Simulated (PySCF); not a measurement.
# Nuclear quadrupole coupling in `CC#C[Si@@H](Cl)[C@H](C)OC`

Species: C6H11ClOSi.
Geometry (GFN2-xTB, Å), atoms numbered from 1 in this order:
```xyz
20
C6H11ClOSi angstrom
C      4.2493    0.7411   -0.0877
C      2.9100    0.4920   -0.5661
C      1.7901    0.2853   -0.9633
Si     0.0818   -0.0627   -1.5728
Cl     0.0318   -1.9199   -2.3575
C     -1.1095    0.0209   -0.0684
C     -0.8498   -1.0568    0.9827
O     -2.3931   -0.0823   -0.6735
C     -3.4769    0.2436    0.1552
H      4.2146    1.1902    0.9046
H      4.8026   -0.1960   -0.0333
H      4.7660    1.4193   -0.7661
H     -0.3368    0.9030   -2.5846
H     -1.0272    1.0067    0.4190
H     -1.0167   -2.0419    0.5522
H     -1.5016   -0.9389    1.8472
H      0.1824   -0.9902    1.3190
H     -3.6331   -0.5038    0.9410
H     -3.3318    1.2251    0.6249
H     -4.3572    0.2758   -0.4852
```

Field gradients from the PBE0/pcSseg-1 density (PySCF, non-relativistic), principal values in atomic units, ordered |Vxx| ≤ |Vyy| ≤ |Vzz|:

```csv
atom,Vxx,Vyy,Vzz
Cl5,-1.0232,-1.1067,2.1299
O8,-0.0398,-2.0299,2.0697
```

Find the asymmetry η = (Vxx − Vyy)/Vzz and the couplings χ = eQV/h (234.96 MHz × Q in barn × V in au), with Q(35Cl) = −0.0817 b, Q(17O) = −0.0256 b.

```json
{"atom": "Cl5", "environment": "silicon-bound chlorine", "nucleus": "35Cl", "η": "0.04", "χzz (MHz)": "-40.89", "χxx (MHz)": "19.64", "χyy (MHz)": "21.25"}
{"atom": "O8", "environment": "ether oxygen", "nucleus": "17O", "η": "0.96", "χzz (MHz)": "-12.45", "χxx (MHz)": "0.24", "χyy (MHz)": "12.21"}
```

The gradient is axial or nearly so (η below 0.05) at Cl5. At O8 η is above 0.9: Vyy and Vzz are nearly equal in size and opposite in sign, so a small change could swap them and flip the sign of χzz. 

What is Vzz at O8 in SI units (1 au = 9.71736 × 10²¹ V/m²)?

2.0697 au = 20.112 × 10²¹ V/m².

And the gradient at the other heavy atoms, for which no coupling is worked out here?

| atom | environment | Vzz (au) | η |
| --- | --- | --- | --- |
| C1 | propargylic carbon | 0.129 | 0.02 |
| C2 | alkyne carbon | -0.361 | 0.05 |
| C3 | alkyne carbon | -0.289 | 0.02 |
| Si4 | chlorine-bound silicon | 0.578 | 0.73 |
| C6 | sp3 carbon bound to oxygen | 0.373 | 0.29 |
| C7 | methyl carbon | 0.066 | 0.45 |
| C9 | methoxy carbon | 0.368 | 0.10 |

What couplings would deuterons (Q(2H) = 0.00286 b) have in place of the hydrogens, at this geometry?

```tsv
atom	bonded to	bond length (Å)	Vzz (au)	η	χzz (kHz)
H10	C1	1.090	0.3081	0.03	207
H11	C1	1.090	0.3079	0.02	207
H12	C1	1.090	0.3080	0.02	207
H13	Si4	1.460	0.1620	0.03	109
H14	C6	1.103	0.2819	0.07	189
H15	C7	1.088	0.3109	0.02	209
H16	C7	1.089	0.3134	0.02	211
H17	C7	1.088	0.3130	0.03	210
H18	C9	1.096	0.2926	0.07	197
H19	C9	1.098	0.2890	0.08	194
H20	C9	1.089	0.3056	0.06	205
```

The structure is a single GFN2-xTB conformer in the gas phase; no vibrational or solvent corrections. GFN2-xTB bond lengths can be off by several hundredths of an ångström, more for odd bonds, and the gradients follow them. These gradients aren't converged with respect to the basis.

Timing: the PBE0/pcSseg-1 NMR shielding run behind this (20 atoms in its input) needed 46 s of wall time on one thread of Arm Neoverse V1, with a peak memory of 0.93 GiB. The host was shared with other jobs.
